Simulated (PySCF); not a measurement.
## Nuclear repulsion and electron count by hand

System: HBF (SMILES [BH]F), doublet, at a GFN2-xTB geometry. Level: B3LYP/6-31G** (PySCF). Sums are taken with unrounded values, so a last digit can differ.

Coordinates (Å):

```
atom         x         y         z
----  --------  --------  --------
B1    -0.62115   0.42261   0.01061
F2     0.52303  -0.21010  -0.00108
H3    -1.60151  -0.22215  -0.04335
```

Problem. Work out the nuclear repulsion energy and the numbers of alpha and beta electrons.

Solution. In atomic units each pair adds Z_i Z_j / r_ij, with r in bohr (1 bohr = 0.529177 Å).
| pair | r (Å) | r (bohr) | Z_i Z_j | term (Eh) |
|---|---|---|---|---|
| B1-F2 | 1.3075 | 2.4709 | 45 | 18.2123 |
| B1-H3 | 1.1746 | 2.2197 | 5 | 2.2525 |
| F2-H3 | 2.1250 | 4.0157 | 9 | 2.2412 |
The sum is 22.7061 Eh; PySCF gives 22.7061 Eh. The atomic numbers add up to 15, so at charge +0 there are 15 electrons; multiplicity 2 means 1 unpaired, so 8 alpha and 7 beta.
